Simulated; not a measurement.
Values are calculated unless marked as measured or tabulated.
Ionisation of the uranium ion U+, [Rn] 5f3 7s2, to U2+, [Rn] 5f4, under several functionals. Dirac Kohn-Sham, spin-unpolarised, spherical densities, finite nucleus; open shells are shared between the two j in proportion to 2j + 1; a radial shooting solver on a logarithmic mesh with Libxc functionals.

functional,E(U+) (hartree),Exc (hartree),IE (eV),-e(HOMO) (eV),<r> HOMO (bohr),IE error (eV)
"LDA (Slater exchange, Perdew-Wang correlation)",-28050.6214,-464.0082,12.529,10.129,3.672,+0.929
XLYP,-28067.3019,-480.8189,12.557,9.817,3.707,+0.957
PW91,-28066.9480,-480.4744,12.261,9.957,3.693,+0.661
AM05,-28051.2691,-464.6631,12.064,9.876,3.687,+0.464
PBE,-28064.6578,-478.1600,12.228,9.902,3.699,+0.628

NIST Atomic Spectra Database: 11.6 eV (measured). Closest: AM05. The Delta-SCF values span 0.49 eV, the total energies 16.68 hartree. The highest occupied level is 7s1/2. Spin polarisation and multiplet splitting are left out, so open shells lie too high by an amount that depends on their filling. Sharing an open shell by 2j + 1 raises it above the true ground level by a part of the spin-orbit splitting, which enters the differences from NIST.

Beside tabulated values, note that spin-unpolarised runs miss the spin-polarisation part of the exchange energy of open shells.

Cost: 10 timed runs behind this took 0.18 to 0.2 s of wall time each (median 0.19 s), on one thread of AMD EPYC 7R43. The hosts were shared with other jobs, which can slow a run.
